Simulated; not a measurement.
Md7+, configuration [Rn] 5f8 (the NIST ground configuration). Calculated with a radial shooting solver on a logarithmic mesh with Libxc functionals: non-relativistic Kohn-Sham, TPSS, spin-polarised, spherical densities, point nucleus; open shells are filled with parallel spins first (spin-orbit coupling, left out, can overturn this in heavy ions); meta-GGA in the generalised Kohn-Sham scheme; relativity is left out, which matters for an element this heavy.

Normalised radial functions P(r) = r R(r), r in bohr:

r            6s up    5f up
0.0008839   0.0354   0.0000
0.001179    0.0458   0.0000
0.001585    0.0589   0.0000
0.002114    0.0743   0.0000
0.00282     0.0917   0.0000
0.003761    0.1100   0.0000
0.005016    0.1266   0.0000
0.00669     0.1367   0.0001
0.008995    0.1331   0.0002
0.012       0.1065   0.0005
0.016       0.0489   0.0013
0.02134    -0.0405   0.0037
0.02846    -0.1440   0.0099
0.03796    -0.2157   0.0251
0.05104    -0.1864   0.0610
0.06808    -0.0180   0.1327
0.0908      0.2157   0.2586
0.1211      0.3033   0.4363
0.1615      0.0658   0.6080
0.2154     -0.3287   0.6416
0.2873     -0.3715   0.3890
0.3863      0.1579  -0.1833
0.5152      0.6055  -0.8172
0.6872      0.2622  -1.1744
0.9166     -0.5965  -1.0887
1.222      -1.0689  -0.7229
1.63       -0.8340  -0.3441
2.192      -0.3398  -0.1045
2.924      -0.0732  -0.0192
3.9        -0.0070  -0.0017

6s up: eigenvalue -134.06 eV, 5 radial nodes at r = 0.0189, 0.0696, 0.169, 0.360, 0.754 bohr, <r> = 1.34 bohr, 90 % of the charge inside 1.87 bohr. 5f up: eigenvalue -125.36 eV, 1 radial node at r = 0.356 bohr, <r> = 0.872 bohr, 90 % of the charge inside 1.32 bohr.

The run behind this took 0.27 s on one thread (processor not recorded).
